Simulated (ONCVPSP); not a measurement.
**Li (Z = 3) ONCV: all-electron and pseudo phase curves**

Li (Z = 3), optimised norm-conserving Vanderbilt (ONCV), made with ONCVPSP 4.0.1 (PBE, scalar-relativistic). Core [He], reference 2s1. Waves: 2s: rc 2.30 bohr, ncon 4, nbas 8, qcut 2.7 1/bohr, 2 projectors, debl 1.5 Ha; p scattering state at 0.47 Ha: rc 1.90 bohr, ncon 4, nbas 8, qcut 3.5 1/bohr, 2 projectors, debl 1 Ha. Local part: polynomial inside 1.20 bohr (lpopt 1, dvloc0 0 Ha). Core correction: polynomial model core, fcfact 0.55.

The phase is arctan(r·R′/R) of the radial function R(r), unwrapped; energies in Ha, scanned from -2 to 5 Ha. A pole is an energy at which the radial function vanishes at the test radius. The pseudo phase is shifted by a multiple of π to meet the all-electron one at the reference energy, and phase errors are pseudo minus all-electron; the curves can meet again beyond the range given. Levels narrower than the energy grid can be missing from the lists of poles.

```
channel  radius (bohr)  reference energy (Ha)  poles, all-electron  poles, pseudo  unbroken range about the reference energy with phases within 0.05 rad  phase error 1 Ha above the reference energy (rad)
      s           2.33                  -0.11          -1.90, 1.21     1.21, 3.49                                                            -1.8 to 2.2                                             -0.001
      p           1.92                   0.47                 1.46           1.46                                                        the whole range                                             -0.000
```

Phases in the s channel:

```csv
E (Ha),all-electron,pseudo
-1.98,1.188,-1.866
-1.80,-1.838,-1.887
-1.62,-1.893,-1.913
-1.44,-1.932,-1.944
-1.26,-1.976,-1.985
-1.08,-2.032,-2.039
-0.90,-2.109,-2.115
-0.72,-2.224,-2.228
-0.54,-2.406,-2.410
-0.36,-2.719,-2.721
-0.18,-3.217,-3.217
0.00,-3.753,-3.753
0.18,-4.117,-4.118
0.36,-4.331,-4.332
0.54,-4.464,-4.465
0.72,-4.555,-4.556
0.90,-4.622,-4.623
1.08,-4.676,-4.677
1.26,-4.724,-4.724
1.44,-4.769,-4.769
1.62,-4.815,-4.815
1.80,-4.866,-4.869
1.98,-4.929,-4.938
2.16,-5.015,-5.045
2.34,-5.150,-5.253
2.52,-5.398,-5.828
2.70,-5.920,-6.945
2.88,-6.693,-7.452
3.06,-7.181,-7.645
3.24,-7.412,-7.751
3.42,-7.536,-7.827
3.60,-7.613,-7.894
3.78,-7.665,-7.968
3.96,-7.705,-8.066
4.14,-7.735,-8.231
4.32,-7.760,-8.612
4.50,-7.781,-9.553
4.68,-7.800,-10.296
4.86,-7.817,-10.569
```

The ONCVPSP run behind this took 2 s on one thread (processor not recorded).
